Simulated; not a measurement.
C17H26N, a doped nanocrystal cut from the lattice of diamond (N on an inner site). Charge 0, multiplicity 2. Geometry r2SCAN-D4/def2-SVP; atoms count from 1.

Cartesian coordinates in Å:
```
C 1.220 -0.653 1.381
C 2.217 -1.170 -0.851
C -1.092 -1.495 0.612
C 2.403 1.111 0.064
C -0.906 0.798 1.531
N 0.167 0.254 -0.668
C -2.104 -0.572 -1.477
C -1.917 1.716 -0.559
C -3.134 -0.042 0.739
C 1.951 -1.724 0.555
C 2.138 0.576 1.478
C 3.130 0.053 -0.767
C -0.146 -0.287 0.745
C 0.897 -0.777 -1.495
C -2.410 -1.118 -0.075
C 1.079 1.457 -0.599
C -2.223 1.184 0.848
C -1.206 0.647 -1.369
H 0.994 -1.042 2.396
H 2.673 -1.963 -1.489
H -1.283 -1.856 1.639
H -0.618 -2.334 0.065
H 2.999 2.051 0.121
H -1.101 0.376 2.535
H -0.290 1.706 1.685
H -1.672 -1.358 -2.124
H -3.052 -0.246 -1.961
H -1.345 2.661 -0.511
H -2.873 1.948 -1.081
H -3.382 -0.426 1.746
H -4.085 0.236 0.239
H 2.914 -1.967 1.046
H 1.374 -2.665 0.495
H 3.096 0.277 1.947
H 1.702 1.368 2.113
H 4.095 -0.215 -0.293
H 3.344 0.443 -1.781
H 0.246 -1.664 -1.614
H 1.037 -0.299 -2.489
H -3.045 -2.026 -0.162
H 0.564 2.262 -0.040
H 1.207 1.778 -1.656
H -2.719 1.980 1.445
H -0.844 1.017 -2.363
```

Single mean-field runs in def2-TZVP are fitted with def2-universal-jkfit.

(1) Estimate the Mulliken populations of the heavy atoms from the PBE0/def2-TZVP orbitals of the program.

(2) Where does the spin sit?

(3) And the Mayer bond orders between bonded heavy atoms (over 0.3)?

## Answers

(1) 
| atom | charge (e) | spin (α − β) |
| --- | --- | --- |
| C1 | 0.12 | 0.03 |
| C2 | 0.12 | -0.02 |
| C3 | -0.25 | -0.10 |
| C4 | 0.12 | -0.02 |
| C5 | -0.25 | -0.10 |
| N6 | 0.22 | 0.01 |
| C7 | -0.21 | -0.17 |
| C8 | -0.21 | -0.17 |
| C9 | -0.24 | -0.06 |
| C10 | -0.19 | -0.13 |
| C11 | -0.19 | -0.13 |
| C12 | -0.20 | -0.09 |
| C13 | -0.22 | 0.09 |
| C14 | -0.09 | -0.23 |
| C15 | 0.19 | -0.03 |
| C16 | -0.09 | -0.23 |
| C17 | 0.19 | -0.03 |
| C18 | 0.07 | 0.03 |
Mulliken values and Mayer orders depend strongly on the basis.

(2) Summed by element: C -1.33, N 0.01, H 2.32, of 1 unpaired in all. Largest on single atoms: C14 -0.23, C16 -0.23, H39 0.19.

(3) C1–C10 0.97 (1.54 Å); C1–C11 0.97 (1.54 Å); C1–C13 1.00 (1.55 Å); C2–C10 1.02 (1.53 Å); C2–C12 1.02 (1.53 Å); C2–C14 1.06 (1.52 Å); C3–C13 1.01 (1.54 Å); C3–C15 1.01 (1.53 Å); C4–C11 1.02 (1.53 Å); C4–C12 1.02 (1.53 Å); C4–C16 1.06 (1.52 Å); C5–C13 1.01 (1.54 Å); C5–C17 1.01 (1.53 Å); N6–C13 0.92 (1.54 Å); N6–C14 0.88 (1.51 Å); N6–C16 0.88 (1.51 Å); N6–C18 0.82 (1.59 Å); C7–C15 1.01 (1.54 Å); C7–C18 1.02 (1.52 Å); C8–C17 1.01 (1.54 Å); C8–C18 1.02 (1.52 Å); C9–C15 1.01 (1.53 Å); C9–C17 1.01 (1.53 Å).
